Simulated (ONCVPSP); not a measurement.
lawrencium (Lr): ONCV pseudisation with PBE, scalar-relativistic reference atom.

- Element: Lr (Z = 103)
- Generator: ONCVPSP 4.0.1
- Type: optimised norm-conserving Vanderbilt (ONCV)
- Functional: PBE
- Relativity: scalar-relativistic
- Frozen core: [Xe] 4f14 5d10 5f14
- Valence charge: 11
- Reference configuration: 6s2 6p6 6d1 7s1.75 (charge +0.25)
- Partial waves: 6s+7s: rc 1.75 bohr, ncon 3, nbas 6, qcut 5.6 1/bohr, 2 projectors; 6p: rc 2.20 bohr, ncon 4, nbas 8, qcut 7.2 1/bohr, 2 projectors, debl 3 Ha; 6d: rc 2.50 bohr, ncon 4, nbas 7, qcut 3.9 1/bohr, 2 projectors, debl 0.6 Ha
- Local potential: polynomial inside 1.60 bohr (lpopt 5, dvloc0 0 Ha)
- Core correction: Teter function, fcfact 5.25, rcfact 1.7

Results:

```json
{
 "Cutoffs needed": "14 Ha and 22 Ha (the cutoffs (Ha) at which the residual kinetic energy of the hardest occupied pseudo-wave falls to 1 and 0.1 mHa per electron)",
 "Ghost test": "no bound ghost flagged; GHOST(+) flagged for s at 140.5 eV",
 "Largest excitation error": "-233 meV (all-electron minus pseudo) for 6s2 6p6 6d1 7s0, out of 4 test configurations",
 "rms error of d²Exc/dni dnj": "9.85 mHa without and 2.42 mHa with the model core"
}
```

Generation and tests took about 4.7 s on one core of a shared server CPU.
